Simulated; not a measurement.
All-electron atom: Ta in [Xe] 4f14 5d3 6s2. Method: scalar-relativistic Kohn-Sham, exchange-only LDA, spin-polarised, spherical densities, point nucleus; open shells are filled with parallel spins first (spin-orbit coupling, left out, can overturn this in heavy ions); computed with a radial shooting solver on a logarithmic mesh with Libxc functionals.

Normalised radial functions P(r) = r R(r), r in bohr:

r           5p up  4f down  6s down
0.001743   0.0040   0.0000   0.0256
0.002772   0.0087   0.0000   0.0347
0.004409   0.0186   0.0000   0.0443
0.007011   0.0390   0.0000   0.0508
0.01115    0.0778   0.0001   0.0469
0.01774    0.1419   0.0006   0.0219
0.02821    0.2188   0.0032  -0.0282
0.04486    0.2403   0.0151  -0.0763
0.07135    0.0787   0.0628  -0.0510
0.1144    -0.2576   0.2192   0.0724
0.1819    -0.2794   0.5729   0.0919
0.2893     0.3054   1.0549  -0.1141
0.4601     0.4182   1.2671  -0.0948
0.7318    -0.5084   0.9780   0.2283
1.164     -1.0124   0.4925   0.1269
1.851     -0.5679   0.1549  -0.3739
2.944     -0.1193   0.0274  -0.5882
4.682     -0.0073   0.0022  -0.3880
7.447     -0.0001   0.0000  -0.1178
11.84     0.0000   0.0000  -0.0130

5p up: eigenvalue -38.866 eV, 3 radial nodes at r = 0.0804, 0.234, 0.584 bohr, <r> = 1.30 bohr, 90 % of the charge inside 1.91 bohr. 4f down: eigenvalue -23.138 eV, 0 radial nodes, <r> = 0.638 bohr, 90 % of the charge inside 1.07 bohr. 6s down: eigenvalue -3.738 eV, 5 radial nodes at r = 0.0222, 0.0887, 0.230, 0.529, 1.32 bohr, <r> = 3.54 bohr, 90 % of the charge inside 5.37 bohr.

The calculation behind this took 0.34 s on one thread (processor not recorded).
